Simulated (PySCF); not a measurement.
Species: C₂H₄BNS₂.
SMILES: `NB1SC=CS1`

Torsions of this conformer, `[NH2:1][B:2]1[S:3][CH:4]=[CH:5][S:6]1`: H–N1–B2–S3 180°, H–N1–B2–S3 -1°.

The closed-shell ground state was solved at several levels (PySCF, density fitting, gas phase, non-relativistic). Isolated species at its PBE0-D3(BJ)/def2-SVP geometry, gas phase.

```json
{"level": "B3LYP/def2-TZVP", "basis functions": "222", "HOMO (eV)": "-5.87", "LUMO (eV)": "-0.15", "gap (eV)": "5.72", "dipole (D)": "1.04"}
{"level": "BHandHLYP/pcSseg-2", "basis functions": "286", "HOMO (eV)": "-7.03", "LUMO (eV)": "0.73", "gap (eV)": "7.76", "dipole (D)": "0.96"}
{"level": "mPW1PW91/pcSseg-2", "basis functions": "286", "HOMO (eV)": "-6.16", "LUMO (eV)": "-0.01", "gap (eV)": "6.15", "dipole (D)": "1.04"}
{"level": "PBE0/6-31G*", "basis functions": "100", "HOMO (eV)": "-5.92", "LUMO (eV)": "0.55", "gap (eV)": "6.47", "dipole (D)": "1.20"}
{"level": "PBE0/pcSseg-2", "basis functions": "286", "HOMO (eV)": "-6.15", "LUMO (eV)": "-0.01", "gap (eV)": "6.14", "dipole (D)": "1.04"}
```

Task: What might B3LYP/6-31G* (100 basis functions) give for the same quantities?

Result: HOMO -5.63 eV, LUMO 0.42 eV, gap 6.05 eV, dipole 1.24 D.

Task: Over all these levels, which gives the widest orbital gap and which the narrowest?

Result: BHandHLYP/pcSseg-2 (global hybrid, 50 % exact exchange) has the widest, 7.76 eV, and B3LYP/def2-TZVP (global hybrid, 20 % exact exchange) the narrowest, 5.72 eV. Functional and basis both differ between the two, so the spread mixes both effects.

Task: How far do the dipole and the HOMO energy spread over the levels?

Result: The dipole runs from 0.96 to 1.24 D (mean 1.09 D) and the HOMO from -7.03 to -5.63 eV.

Wall time of the runs with 10 atoms in the input: PBE0/6-31G* NMR shielding, 8.5 s; B3LYP/6-31G* indirect spin-spin coupling, 14 s; B3LYP/def2-TZVP indirect spin-spin coupling, 33 s; BHandHLYP/pcSseg-2 NMR shielding, 33 s; mPW1PW91/pcSseg-2 NMR shielding, 34 s; PBE0/pcSseg-2 NMR shielding, 37 s. They ran on one thread of Arm Neoverse V1 or Arm Neoverse V2. Each time covers all that its run computed. The hosts were shared, so the times are rough.
